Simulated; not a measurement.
```yaml
crystal:
  periodic: [false, false, false]
  atoms:
    - {symbol: P, position_ang: [-1.270257, 1.563871, -1.025629]}
    - {symbol: P, position_ang: [1.195214, -0.880971, -1.282602]}
    - {symbol: P, position_ang: [-1.037800, -1.440452, 0.865019]}
    - {symbol: P, position_ang: [1.135764, 1.161467, 1.550473]}
    - {symbol: B, position_ang: [-2.014812, -0.022346, -0.128452]}
    - {symbol: B, position_ang: [0.519470, -2.152237, -0.050315]}
    - {symbol: B, position_ang: [-0.478220, 0.019602, -1.844049]}
    - {symbol: B, position_ang: [0.333135, 2.009412, -0.004190]}
    - {symbol: B, position_ang: [2.059816, 0.235087, 0.103880]}
    - {symbol: B, position_ang: [-0.343416, 0.002761, 1.977203]}
    - {symbol: Cl, position_ang: [-3.739631, -0.195599, -0.085370]}
    - {symbol: Cl, position_ang: [1.234865, -3.637012, 0.431323]}
    - {symbol: Cl, position_ang: [-1.302671, -0.819056, -3.135908]}
    - {symbol: Cl, position_ang: [1.214146, 3.350101, -0.704273]}
    - {symbol: Cl, position_ang: [3.772380, 0.435501, -0.063985]}
    - {symbol: Cl, position_ang: [-1.277994, 0.369863, 3.396865]}
basis:
  gaussian: {orbitals: def2-TZVP, initial_orbitals: start.molden}
total_charge: 1
magnetization: {spin_polarized: true, initial_magnetization: 1}
hamiltonian: {xc: pbe0, dispersion: d4}
scf: {omitted_lower_state_checks: [starts]}
output: {orbitals: {seedname: orbitals}}
```

The file start.molden holds the orbitals of an earlier run on this structure, at another level or in another basis.

```sh
$ dft run in.yaml --threads 4 --pin off --events-out ev --progress --plain --max-ram 6963MiB
```

**Question.** Does this run fit into the memory that it is given?

**Answer.** No. It has 556 basis functions, and the program plans for 11 GiB where 7 GiB are given.

The PBE0-D4/def2-TZVP single point behind this (16 atoms in its input) lasted 22 s of wall time on 4 threads of Arm Neoverse V1. The host was shared with other jobs. The program was a development build.
